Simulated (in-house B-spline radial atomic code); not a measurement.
Atomic self-consistent-field run: Th V (Th4+). Method: scalar-relativistic (X2C) TPSSh, spin-polarised, spherical fractional occupations, Fermi nucleus of rms radius 5.7848 fm. Calculated with a radial B-spline atomic code at the basis-set limit.

Command:
```bash
python run_scf.py task.json out
```
Settings (nuclear radius in fm, mass in u):
```
Z                90
configuration    [Xe] 4f14 5d10 6s2 6p6
hamiltonian      x2c
method           tpssh
spin_polarised   True
nucleus          fermi
rms_radius       5.7848
atomic_mass      232.03805
speed_of_light   137.035999084
```

Output (hartree, bohr):
```
 radial grid: 73 intervals, B-splines of order 8, outer radius 40.8511 bohr

 iter        energy (Eh)    residual
    1      -26452.309451    1.55e-01
    2      -26452.316778    2.38e-03
    3      -26452.316827    7.85e-04
    4      -26452.316828    3.53e-04
    5      -26452.316829    2.82e-05
    6      -26452.316829    5.22e-06
    7      -26452.316829    1.90e-06
    8      -26452.316829    6.16e-07

 total energy                    -26452.31683
 kinetic                           32034.2141
 electron-nucleus                 -67849.0684
 Hartree                            9826.5256
 exact exchange                      -45.7931
 exchange-correlation               -418.1951

 orbital      occ     eigenvalue          <r>       <r^2>       <1/r>       r_max
 1s up      1.000     -4028.4270    0.0131724 0.000249792     135.383    0.007385
 1s down    1.000     -4028.4270    0.0131724 0.000249792     135.383    0.007385
 2s up      1.000      -748.3858    0.0582164   0.0040883     32.2921     0.04972
 2s down    1.000      -748.3858    0.0582164   0.0040883     32.2921     0.04972
 2p up      3.000      -631.3552    0.0540487  0.00359693     24.0549     0.04157
 2p down    3.000      -631.3552    0.0540487  0.00359693     24.0549     0.04157
 3s up      1.000      -188.9134     0.152022   0.0266067     11.4318      0.1413
 3s down    1.000      -188.9134     0.152022   0.0266067     11.4318      0.1413
 3p up      3.000      -155.9851     0.155278   0.0280955     9.28345      0.1428
 3p down    3.000      -155.9851     0.155278   0.0280955     9.28345      0.1428
 3d up      5.000      -124.3114     0.142158   0.0236362     8.42633       0.117
 3d down    5.000      -124.3114     0.142158   0.0236362     8.42633       0.117
 4s up      1.000       -48.6437     0.331653    0.124281     4.79024      0.3155
 4s down    1.000       -48.6437     0.331653    0.124281     4.79024      0.3155
 4p up      3.000       -37.7796     0.354819    0.143131     4.03146      0.3347
 4p down    3.000       -37.7796     0.354819    0.143131     4.03146      0.3347
 4d up      5.000       -25.8797     0.370631    0.158228     3.58176      0.3394
 4d down    5.000       -25.8797     0.370631    0.158228     3.58176      0.3394
 5s up      1.000       -11.7207     0.699595    0.546912     2.06648      0.6621
 5s down    1.000       -11.7207     0.699595    0.546912     2.06648      0.6621
 5p up      3.000        -8.3839     0.782819    0.687535     1.74252       0.731
 5p down    3.000        -8.3839     0.782819    0.687535     1.74252       0.731
 4f up      7.000       -13.4336     0.370498    0.161227      3.2185      0.2967
 4f down    7.000       -13.4336     0.370498    0.161227      3.2185      0.2967
 5d up      5.000        -4.6073     0.928493    0.979014     1.42325      0.8335
 5d down    5.000        -4.6073     0.928493    0.979014     1.42325      0.8335
 6s up      1.000        -2.9142      1.52683     2.59373    0.876398       1.416
 6s down    1.000        -2.9142      1.52683     2.59373    0.876398       1.416
 6p up      3.000        -2.0570      1.80466      3.6295    0.716488       1.653
 6p down    3.000        -2.0570      1.80466      3.6295    0.716488       1.653
```

Time taken, with all properties: 1.4 s on 1 thread of Arm Neoverse N1, with other jobs on the host.

One-electron X2C: radii and densities carry no picture-change correction, so inner-shell <1/r> comes out high (for 1s by about 2 % at Z = 33, 5 % at 54, 10 % at 75, 30 % at 118) and <r> low.
